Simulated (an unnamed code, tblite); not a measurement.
Cost and result up the ladder for [Mn(bpy)2]2+ (C₂₀H₁₆MnN₄²⁺) (41 atoms). Total charge 2; sextet. Geometry: r2SCAN-D4/def2-SVP.

```xyz
41

Mn    0.001    0.001    0.001
N     1.052   -0.340   -1.790
C     1.427   -1.541   -2.268
C     2.124   -1.684   -3.465
C     2.443   -0.532   -4.187
C     2.056    0.715   -3.693
C     1.356    0.790   -2.484
C     0.904    2.068   -1.882
C     1.132    3.318   -2.470
C     0.670    4.471   -1.833
C    -0.013    4.357   -0.620
C    -0.208    3.085   -0.089
N     0.237    1.971   -0.700
H     1.156   -2.417   -1.669
H     2.409   -2.678   -3.817
H     2.991   -0.601   -5.131
H     2.302    1.618   -4.254
H     1.666    3.400   -3.417
H     0.843    5.452   -2.284
H    -0.391    5.235   -0.091
H    -0.738    2.949    0.860
N     0.519   -0.723    1.908
C     1.718   -0.588    2.505
C     1.983   -1.098    3.773
C     0.960   -1.773    4.443
C    -0.285   -1.915    3.826
C    -0.486   -1.379    2.550
C    -1.772   -1.480    1.817
C    -2.903   -2.120    2.335
C    -4.074   -2.168    1.576
C    -4.095   -1.574    0.312
C    -2.937   -0.953   -0.145
N    -1.806   -0.905    0.584
H     2.491   -0.052    1.943
H     2.971   -0.966    4.221
H     1.128   -2.189    5.440
H    -1.087   -2.441    4.345
H    -2.881   -2.582    3.323
H    -4.963   -2.666    1.972
H    -4.991   -1.590   -0.313
H    -2.908   -0.475   -1.130
```

The unnamed code on 2 threads of AMD EPYC 7R13 on a shared host and a share (18 GiB) of an NVIDIA H100 80GB HBM3; xTB runs through tblite. Times are rough, summed over both states, and most runs start from the orbitals of an earlier one. PBE-QIDH/def2-TZVP serves as the yardstick here, not as an exact answer. Differences are given only for rows in sets of like size (and for xTB, whose basis is part of the method), since another set adds its own error. The other state is a quartet at its own geometry.

The xTB rows come from tblite. Correlated methods freeze 29 core orbitals; core or outer-core shells of Mn are correlated, in sets that lack core-valence functions. The rows differ in basis, and correlated rows in double-zeta sets carry the largest basis error. Single mean-field runs in def2-TZVP are fitted with def2-universal-jkfit.

Run but left out: HF/STO-3G, HF/def2-SVP, MP2/def2-SVP (sextet: ⟨S²⟩ 10.65 to 11.77, where a pure state has 8.75).

Second-order perturbation terms are unreliable where d shells bring near-degenerate states, and here PBE-QIDH/def2-TZVP lies more than 0.4 eV from the median of the functionals without such a term.

Correlated methods converge slowly with the basis, most of all in double-zeta sets.

xTB has no spin-polarisation term.

| level | functions | wall time |
| --- | --- | --- |
| GFN2-xTB | 121 | – |
| GFN1-xTB | 137 | – |
| PBE-D4/def2-TZVP (with forces) | 885 | 23 s |
| r2SCAN-D4/def2-TZVP | 885 | 27 s |
| RPA@PBE/def2-SVP | 447 | 28 s |
| BHLYP-D4/def2-TZVP | 885 | 29 s |
| PBE0-D4/def2-TZVP (with forces) | 885 | 32 s |
| B2PLYP/def2-TZVP | 885 | 37 s |
| PBE-QIDH/def2-TZVP | 885 | 50 s |

(1) Estimate what each level gives for the quartet − sextet (eV).

Answers

(1) 
| level | quartet − sextet (eV) | difference from PBE-QIDH/def2-TZVP (eV) | remarks |
| --- | --- | --- | --- |
| GFN2-xTB | -1.08 | -2.81 | – |
| GFN1-xTB | -1.64 | -3.36 | – |
| PBE-D4/def2-TZVP (with forces) | 0.41 | -1.31 | – |
| r2SCAN-D4/def2-TZVP | 0.91 | -0.82 | spin-contaminated (⟨S²⟩ 3.91) (quartet) |
| RPA@PBE/def2-SVP | 1.48 | – | – |
| BHLYP-D4/def2-TZVP | 1.67 | -0.06 | – |
| PBE0-D4/def2-TZVP (with forces) | 1.24 | -0.49 | – |
| B2PLYP/def2-TZVP | 1.35 | -0.37 | – |
| PBE-QIDH/def2-TZVP | 1.73 | 0.00 | – |
